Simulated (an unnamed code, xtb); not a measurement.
PBE against PBE0 for [C2H7OSi]−, multiplicity 1. Each level is taken at its own relaxed geometries (xtb for GFN2-xTB; the unnamed code for the rest; where no basis is named, def2-TZVPD; DFT functionals carry a dispersion term only where D3 is named).

The structure compared is the lowest at PBE0 among those that both levels reach and that pass the checks made (modes over 15 cm⁻¹, clear bonding, no singlet with degenerate open orbitals and, where defined, T1 under 0.022 for singlets or 0.03 for open shells and <S²> within 0.1 of the pure value). Its geometry at PBE:

```xyz
11

C     -1.4752    -0.4885     0.0068
Si    -0.0822     0.8411    -0.0773
C      1.5378    -0.1828     0.1294
O     -0.2470     2.0708     0.9051
H     -1.3225    -1.2982    -0.7295
H     -1.5209    -0.9405     1.0126
H     -2.4549    -0.0244    -0.1935
H     -0.0549     1.1780    -1.5870
H      1.5911    -0.6270     1.1383
H      2.4173     0.4705     0.0074
H      1.6115    -0.9988    -0.6119
```
Charge -1, spin multiplicity 1.

```
quantity                               GFN2-xTB    PBE  PBE0
-------------------------------------  --------  -----  ----
mean C–H bond (Å)                         1.089  1.104     …
mean C–Si bond (Å)                        1.925  1.928     …
mean O–Si bond (Å)                        1.537  1.583     …
mean Si–H bond (Å)                        1.509  1.547     …
highest mode (cm⁻¹)                        3002   3016     …
harmonic zero-point energy (kcal/mol)     52.75  50.59     …
```

Question: Estimate the withheld PBE0 values from the levels shown.

Answer: 
- mean C–H bond (Å), PBE0: 1.096
- mean C–Si bond (Å), PBE0: 1.914
- mean O–Si bond (Å), PBE0: 1.564
- mean Si–H bond (Å), PBE0: 1.536
- highest mode (cm⁻¹), PBE0: 3098
- harmonic zero-point energy (kcal/mol), PBE0: 52.21

PBE − PBE0: mean C–H bond (Å) +0.007; mean C–Si bond (Å) +0.014; mean O–Si bond (Å) +0.018; mean Si–H bond (Å) +0.011; highest mode (cm⁻¹) -82; harmonic zero-point energy (kcal/mol) -1.62.

The ab initio and DFT runs are restricted. Only some starts were tried; other isomers or loose complexes may lie lower. Modes are matched by rank, not by symmetry. 

PBE0 is itself an approximate functional, so these are differences between two approximations. Differences are taken before rounding.
Bonds are judged by distance (1.2 times the sum of covalent radii, 1.32 for bridging hydrogen, 1.5 where pieces are held stiffly; atoms across a flat four-ring of two O, N, S or halogen bridges, and doubly bridged s-block atoms, are not joined).
